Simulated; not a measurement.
Program: an electronic-structure code. Geometries: PBE0-D4/def2-TZVP. ΔE: electronic, gas phase. CCSD(T)/CBS is the MP2 limit (def2-TZVPP, def2-QZVPP) plus CCSD(T) − MP2 in def2-TZVPP, frozen cores. Each species was taken in one conformer, which may not be the lowest.

`NCC[SiH2]N` + `N[SiH](N)Cl` → `N[SiH2]N[SiH](N)Cl` + `CCN`  (ligand exchange at the Si–C bond)

`NCC[SiH2]N`:

```xyz
15

N    -0.719   -1.691    1.778
C    -0.642   -0.920    0.544
C     0.703   -0.227    0.417
Si    0.950    0.696   -1.198
N    -0.147    1.980   -1.528
H    -1.628   -2.126    1.874
H    -0.599   -1.078    2.577
H    -0.770   -1.620   -0.290
H    -1.443   -0.170    0.447
H     0.837    0.483    1.244
H     1.505   -0.969    0.516
H     0.810   -0.279   -2.317
H     2.321    1.275   -1.188
H    -1.083    1.793   -1.846
H    -0.096    2.852   -1.030
```

`N[SiH](N)Cl`:

Cartesian coordinates in Å:
```
N -0.532 -0.583 1.217
Si -0.252 0.439 -0.112
N 1.173 -0.077 -0.874
Cl -2.001 0.304 -1.217
H -1.459 -0.725 1.578
H 0.185 -0.744 1.905
H -0.078 1.890 0.129
H 1.669 0.541 -1.495
H 1.295 -1.044 -1.130
```

`N[SiH2]N[SiH](N)Cl`:

Z-matrix (Å, degrees):
```
Si
N 1 1.724
N 1 1.727 2 110.2
H 1 1.490 2 104.4 3 123.8
H 1 1.484 2 113.8 3 -116.8
Si 2 1.712 1 127.8 3 55.4
H 2 1.009 1 115.5 3 -118.3
H 3 1.009 1 117.8 2 -154.2
H 3 1.009 1 119.3 2 67.3
N 6 1.691 2 106.4 1 -9.8
Cl 6 2.080 2 106.6 1 -134.5
H 6 1.478 2 115.9 1 111.4
H 10 1.005 6 122.3 2 165.1
H 10 1.010 6 119.7 2 -39.0
```

`CCN`:

Z-matrix (Å, degrees):
```
C
C 1 1.521
H 1 1.094 2 110.9
H 1 1.094 2 111.5 3 120.1
H 1 1.094 2 110.9 3 -119.7
N 2 1.454 1 115.8 3 59.8
H 2 1.095 1 109.6 3 -178.0
H 2 1.095 1 109.6 3 -62.3
H 6 1.013 2 110.3 1 -58.7
H 6 1.013 2 110.3 1 58.7
```

| species | CCSD(T)/CBS(def2) energy (Eh) |
| --- | --- |
| `NCC[SiH2]N` | -480.63644 |
| `N[SiH](N)Cl` | -861.39897 |
| `N[SiH2]N[SiH](N)Cl` | -1207.05048 |
| `CCN` | -135.01652 |

Q: Work out ΔE.

A: ΔE = (-1207.05048) + (-135.01652) − (-480.63644) − (-861.39897) = -0.03159 Eh = -0.86 eV.

Largest T1 diagnostic among the species: 0.010.

The D4 term adds −0.07 eV with B3LYP and −0.04 eV with PBE0; it sums over pairs of atoms, weighted by their polarisabilities, and B3LYP, whose exchange is more repulsive, gets the larger term.

B3LYP here is the variant with VWN-RPA as its local correlation; programs differ in this.

Wall-clock times of runs on species here (9 to 15 atoms): PBE0-D4/def2-TZVPP single point (4 runs), 1.2 to 5.5 s each on 2 to 4 threads, plus one NVIDIA H100 GPU for one of the runs; MP2/def2-QZVPP single point (4 runs), 7.5 to 42 s each on 2 to 4 threads, plus one NVIDIA H100 GPU for one of the runs; CCSD(T)/def2-TZVPP single point (4 runs), 12 s to 18 min each on 2 to 4 threads, plus one NVIDIA H100 GPU for one of the runs; PBE0-D4/def2-TZVP vibrational analysis (2 runs), 47 s to 2.4 min each on 2 threads. They ran on AMD EPYC 7R13 or Arm Neoverse V1 (where recorded). Some hosts and some GPUs were shared, so the times are rough. The program was a development build.
